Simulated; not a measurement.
Gas-phase electronic energies from the program, PBE0-D4/def2-TZVP geometries. CBS: MP2 limit from def2 TZ/QZ plus the TZ coupled-cluster correction, frozen cores. DFT in def2-TZVPP. For Br outer-core shells are correlated without core-valence functions, which leaves a few kJ/mol of doubt a bond. Scalar relativity is left out up to krypton. Each species was taken in one conformer, which may not be the lowest.

Reaction (redistribution): `BrBBr` + `OCB(F)[SiH2]Cl` → `Cl[SiH2]BBr` + `OCB(F)Br`

`BrBBr`:

```xyz
4

Br   -1.681   -0.302    0.615
B     0.023   -0.038   -0.160
Br    1.469    0.647    0.848
H     0.189   -0.307   -1.303
```

`OCB(F)[SiH2]Cl`:

Z-matrix (Å, degrees):
```
C
B 1 1.565
O 1 1.415 2 115.8
H 1 1.104 2 109.3 3 -127.9
H 1 1.099 2 107.7 3 119.3
Si 2 2.044 1 122.3 3 8.0
F 2 1.326 1 118.2 3 -173.4
H 3 0.962 1 108.8 2 -57.6
Cl 6 2.083 2 105.3 1 48.3
H 6 1.484 2 114.3 1 165.1
H 6 1.484 2 113.2 1 -68.9
```

`Cl[SiH2]BBr`:

Z-matrix (Å, degrees):
```
Si
B 1 2.009
Cl 1 2.062 2 111.6
H 1 1.485 2 110.2 3 -120.0
H 1 1.485 2 110.0 3 119.9
Br 2 1.898 1 116.5 3 179.3
H 2 1.190 1 126.9 3 -0.8
```

`OCB(F)Br`:

```xyz
8

O    -1.378    0.746   -0.274
C    -0.024    0.698    0.095
B     0.691   -0.688    0.090
F     1.956   -0.792    0.425
Br   -0.243   -2.297   -0.404
H    -1.673   -0.146   -0.483
H     0.566    1.361   -0.558
H     0.105    1.117    1.107
```

```json
{"level": "B2PLYP", "ΔE (eV)": "-0.14"}
{"level": "PBE0", "ΔE (eV)": "-0.16"}
```

**Question.** What does CCSD(T)/CBS give? (Best estimate.)

**Answer.** The calculation gave: -0.16 eV. The listed levels differ from it by 0.02, 0.00 eV.

Largest T1 diagnostic among the species: 0.012.

In def2-TZVPP, CCSD(T) changes the Hartree–Fock value by +0.05 eV (the triples alone add +0.01 eV) and MP2 changes it by +0.05 eV.

CCSD(T)/CBS has its own doubt, a few kJ/mol and more with outer-core shells, so smaller differences from it don't rank the levels.

Wall times of runs on species here (4 to 11 atoms): PBE0-D4/def2-TZVPP single point (4 runs), 1.1 to 4.4 s each; PBE0-D4/def2-TZVP relaxation (4 runs), 8 to 80 s each; CCSD(T)/def2-TZVPP single point (4 runs), 17 s to 5.4 min each; PBE0-D4/def2-TZVP vibrational analysis (3 runs), 28 s to 3.3 min each. They ran on 2 to 4 threads of various Arm Neoverse and Intel Xeon processors (where recorded). Some hosts were shared, and the program was a development build.
